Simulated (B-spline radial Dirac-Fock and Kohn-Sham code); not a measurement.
**Scattering functions of Np⁺**

System: the Np⁺ ion, configuration [Rn] 5f4 6d1 7s1.

The run's input, task.json:

```json
{"items": [{
  "Z": 93,
  "q": 1,
  "cfg": [[1, 0, 2], [2, 0, 2], [2, 1, 6], [3, 0, 2], [3, 1, 6], [3, 2, 10], [4, 0, 2], [4, 1, 6], [4, 2, 10], [4, 3, 14], [5, 0, 2], [5, 1, 6], [5, 2, 10], [5, 3, 4], [6, 0, 2], [6, 1, 6], [6, 2, 1], [7, 0, 1]],
  "A": 237,
  "rrms": 5.7436,
  "do": ["scatter"],
  "s": [0.0, 0.05, 0.1, 0.15, 0.2, 0.25, 0.3, 0.35, 0.4, 0.45, 0.5, 0.6, 0.7, 0.8, 0.9, 1.0, 1.1, 1.2, 1.4, 1.6, 1.8, 2.0, 2.5, 3.0, 3.5, 4.0, 5.0, 6.0],
  "pz": [0, 0.1, 0.15, 0.22, 0.32, 0.47, 0.68, 1.0, 1.5, 2.2, 3.2, 4.7, 6.8, 10.0, 15.0, 22.0, 32.0, 47.0, 69.0, 100.0, 150.0],
  "hv_scatter": [5000, 8047.8, 17479.3, 20000, 50000, 100000, 200000, 1000000]
}]}
```

Run with: `python xray_run.py task.json out`

Model: Dirac-Fock densities. Program: a B-spline atomic structure program. f₀ is the Fourier transform of the spherical electron density, S the Waller-Hartree incoherent function, and s = sin θ/λ.

```
s (Å⁻¹)      f₀       S
      0  92.000   0.000
   0.05  90.598   1.681
    0.1  87.094   4.984
   0.15  82.689   8.329
    0.2  78.093  11.470
   0.25  73.613  14.387
    0.3  69.408  17.148
   0.35  65.556  19.756
    0.4  62.062  22.166
   0.45  58.888  24.373
    0.5  55.984  26.422
    0.6  50.812  30.241
    0.7  46.316  33.812
    0.8  42.393  37.139
    0.9  38.967  40.219
      1  35.960  43.041
    1.1  33.288  45.586
    1.2  30.878  47.854
    1.4  26.661  51.694
    1.6  23.126  54.932
    1.8  20.251  57.834
      2  18.008  60.508
    2.5  14.507  66.382
      3  12.443  71.043
    3.5  10.670  74.514
      4   9.006  77.103
      5   6.511  80.780
      6   5.215  83.333
```

f₀ starts at the number of electrons, 92, and has fallen to half at s ≈ 0.71 Å⁻¹. The sum of ⟨r²⟩ over the electrons is 80.19 bohr².

Values without a named source are computed, but for edge energies of neutral atoms, which are taken from tables.
